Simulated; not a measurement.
Er+, configuration [Xe] 4f12 6s1. Calculated with a radial shooting solver on a logarithmic mesh with Libxc functionals: non-relativistic Kohn-Sham, revTPSS, spin-polarised, spherical densities, point nucleus; open shells are filled with parallel spins first (spin-orbit coupling, left out, can overturn this in heavy ions); meta-GGA in the generalised Kohn-Sham scheme; relativity is left out, which matters for an element this heavy.

Local quantities along the radius. ELF = 1/(1 + alpha^2) is the electron localisation function; alpha = (tau - tau_W)/tau_unif compares the Pauli kinetic energy density with that of the uniform gas (summed over spins).

```
   r/bohr * ELF (the largest magnitude, 0.999, reaches the edge; | marks zero)
 0.001602 |                                                      *
 0.002171 |                                                      *
 0.002966 |                                                      *
  0.00402 |                                                      *
 0.005491 |                                                      *
 0.007502 |                                                      *
  0.01017 |                                                     *
  0.01389 |                                                   *
  0.01898 |                                          *
  0.02572 |                        *
  0.03513 |                 *
    0.048 |                             *
  0.06505 |                                       *
  0.08887 |                               *
   0.1204 |                   *
   0.1645 |                                *
   0.2248 |                                     *
   0.3047 |              *
   0.4162 |                           *
   0.5686 |                                       *
   0.7706 |                        *
    1.053 |                 *
    1.438 |                                *
    1.949 |                           *
    2.663 |      *
    3.609 |                    *
     4.93 |                                                    *
    6.736 |                                                      *
    9.129 |                                                      *
```

On this mesh the ELF has minima near r = 0.035, 0.12, 0.36, 0.90, 2.7 bohr, which separate the shells, and maxima near 0.065 (0.72), 0.19 (0.71), 0.57 (0.72), 1.7 (0.61), 7.8 (1.00).

Time and hardware: the calculation behind this took 0.28 s on one thread of Intel Xeon Platinum 8488C. The host was shared with other jobs, which can slow a run.
